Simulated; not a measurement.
Rh3+, configuration [Kr] 4d5 4f1 (not the ground configuration).

All-electron calculation, scalar-relativistic Kohn-Sham, SOGGA, spin-polarised, spherical densities, point nucleus; open shells are filled with parallel spins first (spin-orbit coupling, left out, can overturn this in heavy ions). Program: a radial shooting solver on a logarithmic mesh with Libxc functionals.

Energy parts (eV):
part                       energy
total                 -130023.692
kinetic                134663.901
electron-nucleus      -312111.152
Hartree                 51082.580
exchange-correlation    -3659.021

Orbitals (lengths in bohr, moments of r in powers of bohr; r(max) is where P^2 peaks):
\begin{tabular}{lrrrrrr}
orbital & occ. & eigenvalue (eV) & <r^4> & <r> & <r^2> & r(max) \\ \hline
1s up & 1 & -23070.39 & 5.374e-06 & 0.03264 & 0.001439 & 0.02118 \\
1s down & 1 & -23070.40 & 5.374e-06 & 0.03264 & 0.001439 & 0.02118 \\
2s up & 1 & -3384.186 & 0.0009707 & 0.1420 & 0.02376 & 0.1198 \\
2s down & 1 & -3383.245 & 0.0009704 & 0.1420 & 0.02376 & 0.1198 \\
2p up & 3 & -3038.128 & 0.0006952 & 0.1238 & 0.01870 & 0.09578 \\
2p down & 3 & -3037.411 & 0.0006948 & 0.1237 & 0.01870 & 0.09577 \\
3s up & 1 & -641.4898 & 0.04705 & 0.3908 & 0.1748 & 0.3515 \\
3s down & 1 & -640.9458 & 0.04691 & 0.3907 & 0.1747 & 0.3516 \\
3p up & 3 & -527.7998 & 0.05086 & 0.3906 & 0.1773 & 0.3447 \\
3p down & 3 & -527.1883 & 0.05064 & 0.3904 & 0.1771 & 0.3448 \\
3d up & 5 & -346.0264 & 0.05097 & 0.3703 & 0.1639 & 0.2911 \\
3d down & 5 & -345.1264 & 0.05058 & 0.3701 & 0.1636 & 0.2913 \\
4s up & 1 & -127.4370 & 1.671 & 0.9688 & 1.061 & 0.8789 \\
4s down & 1 & -123.1539 & 1.644 & 0.9639 & 1.051 & 0.8748 \\
4p up & 3 & -94.8096 & 2.473 & 1.055 & 1.269 & 0.9382 \\
4p down & 3 & -90.2912 & 2.447 & 1.050 & 1.258 & 0.9330 \\
4d up & 5 & -47.3946 & 6.963 & 1.315 & 2.019 & 1.095 \\
4d down & 0 & -42.6902 & 7.270 & 1.321 & 2.047 & 1.087 \\
4f up & 1 & -12.6585 & 322.7 & 3.388 & 13.60 & 2.904 \\
\end{tabular}

The highest occupied level is 4f up at -12.659 eV. The configuration is held as typed, so some empty levels lie below it. The density falls to 0.001 e/bohr^3 at r = 4.12 bohr. Summed over all electrons, <r^2> = 36.60 bohr^2, which gives a Langevin (diamagnetic) susceptibility term of -29 x 10^-6 cm^3/mol. Spin moment in Bohr magnetons: 6.

The calculation behind this needed 0.16 s (wall time) on one thread (processor not recorded).
